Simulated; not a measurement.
C2H6BFSe can be A, `C[Se]B(C)F`, or B, `C[Se]BCF`.

Gas-phase electronic energies from the program, PBE0-D4/def2-TZVP geometries. CBS: MP2 limit from def2 TZ/QZ plus the TZ coupled-cluster correction, frozen cores. Functionals use def2-TZVPP. B3LYP here is the variant with VWN-RPA as its local correlation; programs differ in this. For Se outer-core shells are correlated without core-valence functions, which leaves a few kJ/mol of doubt a bond. Scalar relativity is left out up to krypton. One conformer a species, not always the lowest.

Q: Which isomer does CCSD(T)/CBS put lower? Give the gap. (Best estimate.)

A: the program gave: A, by 233.9 kJ/mol.

Q: Give E(B) − E(A) in kJ/mol with ωB97M-V, MP2/def2-TZVPP, B3LYP-D4, r2SCAN-D4, CCSD(T)/def2-TZVPP, B3LYP, B2PLYP. (Estimate.)

A: the program gave: ωB97M-V 233.4, MP2/def2-TZVPP 242.7, B3LYP-D4 230.0, r2SCAN-D4 235.7, CCSD(T)/def2-TZVPP 233.8, B3LYP 227.3, B2PLYP 232.9. None reverses the order clearly.

Largest T1 diagnostic: 0.012.

From PBE to PBE0 (25 % exact exchange), in def2-TZVPP and without D4, E(B) − E(A) moves by +4.7 kJ/mol.

Wall-clock times of runs on species here (11 atoms): PBE0-D4/def2-TZVPP single point (2 runs), 3.3 to 6 s each; CCSD(T)/def2-TZVPP single point (2 runs), 4.4 to 8.1 min each. They ran on 4 threads of Arm Neoverse V1 (where recorded). Some hosts were shared, so the times are rough. The program was a development build.
